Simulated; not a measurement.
Ni(bpy)Br2 (C10H8Br2N2Ni), relaxed as a singlet with RKS r2SCAN-D4/def2-SVP, starting from the GFN2-xTB geometry. Force threshold 0.03 eV/Å.

The restricted singlet is unstable towards broken spin symmetry in Hartree–Fock (as tested in another run); at r2SCAN-D4/def2-SVP this wasn't settled. At r2SCAN-D4/def2-SVP a triplet of charge 0 lies 0.38 eV below the restricted singlet, each at its own geometry.

Start:

Cartesian coordinates in Å:
```
Ni -1.970 -0.599 1.143
N -0.895 1.058 0.696
C -1.164 2.315 1.033
C -0.358 3.383 0.675
C 0.784 3.136 -0.068
C 1.069 1.830 -0.421
C 0.213 0.805 -0.025
C 0.447 -0.604 -0.359
C 1.548 -1.036 -1.097
C 1.702 -2.382 -1.372
C 0.746 -3.265 -0.901
C -0.321 -2.765 -0.175
N -0.475 -1.474 0.095
H -2.061 2.485 1.613
H -0.628 4.382 0.978
H 1.439 3.939 -0.368
H 1.952 1.616 -1.000
H 2.278 -0.331 -1.454
H 2.550 -2.729 -1.942
H 0.816 -4.325 -1.086
H -1.079 -3.438 0.204
Br -3.048 -2.466 1.580
Br -3.545 0.463 2.251
```

```
step   energy (eV)  largest force component (eV/Å)  SCF passes
   1  -194580.3957                           1.613          45
   2  -194580.5513                           1.143          27
   3  -194580.6866                           0.525          24
   4  -194580.7058                           0.063          25
   5  -194580.7061                           0.157          26
   6  -194580.7075                           0.069          26
   7  -194580.7077                           0.003          27
```

Force components are those of the run's own axes.

End:

```tsv
atom	x (Å)	y (Å)	z (Å)
Ni1	-1.876	-0.570	1.089
N2	-0.881	1.020	0.682
C3	-1.184	2.284	1.039
C4	-0.390	3.373	0.692
C5	0.772	3.166	-0.055
C6	1.093	1.864	-0.428
C7	0.252	0.812	-0.048
C8	0.485	-0.588	-0.379
C9	1.577	-1.054	-1.120
C10	1.699	-2.416	-1.378
C11	0.714	-3.274	-0.882
C12	-0.347	-2.749	-0.152
N13	-0.473	-1.431	0.103
H14	-2.104	2.391	1.622
H15	-0.692	4.373	1.013
H16	1.416	4.001	-0.342
H17	1.992	1.660	-1.012
H18	2.325	-0.351	-1.489
H19	2.544	-2.799	-1.955
H20	0.757	-4.352	-1.054
H21	-1.145	-3.376	0.259
Br22	-3.005	-2.526	1.545
Br23	-3.528	0.542	2.249
```

By distances, no bond broke or formed. The bond that changes most is Ni1–N2, from 2.03 to 1.92 Å (atoms count from 1).

No frequencies were taken in this run, so the end may be a saddle point.

It took 27 s on 8 threads of Intel Xeon 6975P-C on a shared host.
